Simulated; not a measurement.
Results of a calculation; reference values are marked as such.
All-electron atom: Db2+ in [Rn] 5f14 6d2 7d1 (not the ground configuration).

Code: a radial shooting solver on a logarithmic mesh with Libxc functionals. Model: scalar-relativistic Kohn-Sham, AM05, spin-polarised, spherical densities, point nucleus; open shells are filled with parallel spins first (spin-orbit coupling, left out, can overturn this in heavy ions).

Energy parts (eV):
total: -1074864.96
kinetic: 1365663.22
electron-nucleus: -2812940.17
Hartree: 388366.40
exchange-correlation: -15954.41

Orbitals (lengths in bohr, moments of r in powers of bohr):
[
 {"orbital": "1s up", "occ.": "1", "eigenvalue (eV)": "-162288.1", "<1/r>": "161.9", "<r>": "0.01100", "<r^2>": "0.0001742"},
 {"orbital": "1s down", "occ.": "1", "eigenvalue (eV)": "-162288.1", "<1/r>": "161.9", "<r>": "0.01100", "<r^2>": "0.0001742"},
 {"orbital": "2s up", "occ.": "1", "eigenvalue (eV)": "-32048.38", "<1/r>": "38.12", "<r>": "0.04620", "<r^2>": "0.002559"},
 {"orbital": "2s down", "occ.": "1", "eigenvalue (eV)": "-32048.34", "<1/r>": "38.12", "<r>": "0.04620", "<r^2>": "0.002559"},
 {"orbital": "2p up", "occ.": "3", "eigenvalue (eV)": "-25013.93", "<1/r>": "28.71", "<r>": "0.04522", "<r^2>": "0.002517"},
 {"orbital": "2p down", "occ.": "3", "eigenvalue (eV)": "-25013.88", "<1/r>": "28.71", "<r>": "0.04522", "<r^2>": "0.002516"},
 {"orbital": "3s up", "occ.": "1", "eigenvalue (eV)": "-8436.333", "<1/r>": "13.76", "<r>": "0.1200", "<r^2>": "0.01653"},
 {"orbital": "3s down", "occ.": "1", "eigenvalue (eV)": "-8436.318", "<1/r>": "13.76", "<r>": "0.1200", "<r^2>": "0.01653"},
 {"orbital": "3p up", "occ.": "3", "eigenvalue (eV)": "-6542.634", "<1/r>": "11.19", "<r>": "0.1279", "<r^2>": "0.01902"},
 {"orbital": "3p down", "occ.": "3", "eigenvalue (eV)": "-6542.619", "<1/r>": "11.19", "<r>": "0.1279", "<r^2>": "0.01902"},
 {"orbital": "3d up", "occ.": "5", "eigenvalue (eV)": "-5253.855", "<1/r>": "10.19", "<r>": "0.1173", "<r^2>": "0.01607"},
 {"orbital": "3d down", "occ.": "5", "eigenvalue (eV)": "-5253.826", "<1/r>": "10.19", "<r>": "0.1173", "<r^2>": "0.01607"},
 {"orbital": "4s up", "occ.": "1", "eigenvalue (eV)": "-2328.360", "<1/r>": "6.023", "<r>": "0.2567", "<r^2>": "0.07440"},
 {"orbital": "4s down", "occ.": "1", "eigenvalue (eV)": "-2328.326", "<1/r>": "6.023", "<r>": "0.2567", "<r^2>": "0.07440"},
 {"orbital": "4p up", "occ.": "3", "eigenvalue (eV)": "-1714.913", "<1/r>": "5.036", "<r>": "0.2837", "<r^2>": "0.09137"},
 {"orbital": "4p down", "occ.": "3", "eigenvalue (eV)": "-1714.879", "<1/r>": "5.036", "<r>": "0.2837", "<r^2>": "0.09137"},
 {"orbital": "4d up", "occ.": "5", "eigenvalue (eV)": "-1224.005", "<1/r>": "4.529", "<r>": "0.2929", "<r^2>": "0.09852"},
 {"orbital": "4d down", "occ.": "5", "eigenvalue (eV)": "-1223.965", "<1/r>": "4.529", "<r>": "0.2929", "<r^2>": "0.09852"},
 {"orbital": "4f up", "occ.": "7", "eigenvalue (eV)": "-743.5702", "<1/r>": "4.186", "<r>": "0.2806", "<r^2>": "0.09110"},
 {"orbital": "4f down", "occ.": "7", "eigenvalue (eV)": "-743.5343", "<1/r>": "4.186", "<r>": "0.2806", "<r^2>": "0.09110"},
 {"orbital": "5s up", "occ.": "1", "eigenvalue (eV)": "-575.2343", "<1/r>": "2.820", "<r>": "0.5140", "<r^2>": "0.2954"},
 {"orbital": "5s down", "occ.": "1", "eigenvalue (eV)": "-575.1574", "<1/r>": "2.820", "<r>": "0.5140", "<r^2>": "0.2954"},
 {"orbital": "5p up", "occ.": "3", "eigenvalue (eV)": "-375.1934", "<1/r>": "2.348", "<r>": "0.5894", "<r^2>": "0.3899"},
 {"orbital": "5p down", "occ.": "3", "eigenvalue (eV)": "-375.1298", "<1/r>": "2.348", "<r>": "0.5894", "<r^2>": "0.3900"},
 {"orbital": "5d up", "occ.": "5", "eigenvalue (eV)": "-202.5456", "<1/r>": "1.984", "<r>": "0.6748", "<r^2>": "0.5168"},
 {"orbital": "5d down", "occ.": "5", "eigenvalue (eV)": "-202.4807", "<1/r>": "1.984", "<r>": "0.6747", "<r^2>": "0.5165"},
 {"orbital": "5f up", "occ.": "7", "eigenvalue (eV)": "-45.0805", "<1/r>": "1.464", "<r>": "0.8989", "<r^2>": "0.9638"},
 {"orbital": "5f down", "occ.": "7", "eigenvalue (eV)": "-44.8188", "<1/r>": "1.471", "<r>": "0.8932", "<r^2>": "0.9491"},
 {"orbital": "6s up", "occ.": "1", "eigenvalue (eV)": "-106.3073", "<1/r>": "1.212", "<r>": "1.107", "<r^2>": "1.368"},
 {"orbital": "6s down", "occ.": "1", "eigenvalue (eV)": "-105.8310", "<1/r>": "1.217", "<r>": "1.103", "<r^2>": "1.357"},
 {"orbital": "6p up", "occ.": "3", "eigenvalue (eV)": "-58.7031", "<1/r>": "0.9243", "<r>": "1.402", "<r^2>": "2.205"},
 {"orbital": "6p down", "occ.": "3", "eigenvalue (eV)": "-57.6728", "<1/r>": "0.9326", "<r>": "1.391", "<r^2>": "2.172"},
 {"orbital": "6d up", "occ.": "2", "eigenvalue (eV)": "-22.6127", "<1/r>": "0.6071", "<r>": "2.078", "<r^2>": "4.942"},
 {"orbital": "6d down", "occ.": "0", "eigenvalue (eV)": "-20.9913", "<1/r>": "0.6082", "<r>": "2.087", "<r^2>": "5.011"},
 {"orbital": "7d up", "occ.": "1", "eigenvalue (eV)": "-8.4620", "<1/r>": "0.2329", "<r>": "5.380", "<r^2>": "32.10"}
]

The highest occupied level is 7d up at -8.462 eV. The configuration is held as typed, so some empty levels lie below it. Spin moment in Bohr magnetons: 3. Summed over all electrons, <r^2> = 82.62 bohr^2, which gives a Langevin (diamagnetic) susceptibility term of -65.4 x 10^-6 cm^3/mol. The density falls to 0.001 e/bohr^3 at r = 4.73 bohr.

Timing: the calculation behind this took 0.46 s (wall time) on one thread (processor not recorded).
